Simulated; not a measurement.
Input (RI-MP2/aug-cc-pVTZ): A basis named .json is the Basis Set Exchange file of that set.

Input:
```yaml
crystal:
  periodic: [false, false, false]
  atoms:
    - {symbol: Al, position_ang: [0.00000000, 0.00000000, 0.00000000]}
basis:
  gaussian:
    orbitals: aug-cc-pVTZ
    fitting: {mean_field: def2-universal-jkfit, correlation: aug-cc-pVTZ-RIFIT.json}
total_charge: 1
magnetization: {spin_polarized: false}
correlation: {method: mp2, electrons: outside_noble_gas}
scf: {lower_state_search: full}
```

Output:

```
Functional definition: HF
integrals: 0.00 GiB planned
128 factors; integrals over basis functions are off by at most 2.9e-1 eV
147 factors; integrals over basis functions are off by at most 1.9e-1 eV
mean field: 0.05 GiB planned
mean field evaluation 1: about -6576.2599 eV, gradient 2.7e0 eV
mean field evaluation 2: about -6576.2693 eV, gradient 5.7e-1 eV
mean field evaluation 4: about -6576.2697 eV, gradient 4.8e-5 eV
mean field -6576.26974446 eV, -241.6734555530 hartree, gradient 1.0e-6 eV, S^2 0.000000; 0 other end points of the search recorded, 0 dependent functions left out
5 core orbitals not correlated
reference -6576.26974446 eV, -241.6734555530 hartree; 1, 1 occupied and 44, 44 virtual orbitals, 147 factors
second order -0.75680382 eV of doubles, -0.00000000 eV of singles
Total energy: -6577.02654828 eV, -241.7012675805 hartree
```
